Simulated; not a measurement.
The same path of ClGeH₃ (5 atoms, charge 0, multiplicity 1) was run 3 times with different band settings. Lost on the way: Ge1–H2, Ge1–H3. Made: H2–H3.

The calculation used RKS PBE-D4/def2-TZVP.

Relaxed end points:

```xyz
5
Properties=species:S:1:pos:R:3
Ge 0.270 0.023 0.191
H 0.237 -0.041 1.732
H 1.712 -0.041 -0.353
H -0.489 1.253 -0.346
Cl -0.770 -1.740 -0.544
```

```xyz
5
Properties=species:S:1:pos:R:3
Ge 0.155 0.112 -0.946
H 0.977 0.181 1.272
H 1.567 -0.114 0.878
H -0.736 1.018 0.056
Cl -1.003 -1.743 -0.581
```

Common settings: movable images 9; climbing image yes; spring 5.0 eV/Å²; optimiser quadratic models (default); iteration limit 60; end points relaxed.

| run | start path | force threshold |
| --- | --- | --- |
| 1 | through a guess of the saddle point | 0.05 eV/Å |
| 2 | through a guess of the saddle point | 0.2 eV/Å |
| 3 | straight line | 0.05 eV/Å |

(1) What does each run give, and how far can it be trusted?

## Answers

(1) Run 1: converged after 11 iterations, highest image 2.182 eV above the first end. A vibrational analysis at the climbing image gives one clearly imaginary mode, 1093i cm⁻¹: a first-order saddle point.
Run 2: converged after 10 iterations, highest image 2.183 eV above the first end. The threshold of 0.2 eV/Å is loose, so the images may lie well off the minimum-energy path. Another band between the same ends (9 images) ends at a top of the same energy, where a vibrational analysis finds 1 clearly imaginary mode.
Run 3: converged after 7 iterations, highest image 2.182 eV above the first end. Another band between the same ends (9 images) ends at a top of the same energy, where a vibrational analysis finds 1 clearly imaginary mode.
The orbitals stay closed-shell, which can raise the energy where a bond breaks towards radicals; this wasn't checked here.

Wall time of the runs: PBE-D4/def2-TZVP relaxation (2 runs, 5 atoms), 5.3 to 5.7 s each; PBE-D4/def2-TZVP vibrational analysis, 17 s; PBE-D4/def2-TZVP path search (3 runs, 5 atoms), 64 to 95 s each. They ran on 2 threads of Arm Neoverse V2. Launch command: `dft run input.yaml --threads 2 --pin off --max-ram 3072MiB --backend cpu --events-out ev --progress --plain --runs-dir out`. Each time covers all that its run computed. The hosts were shared, so the times are rough. The program was a development build.
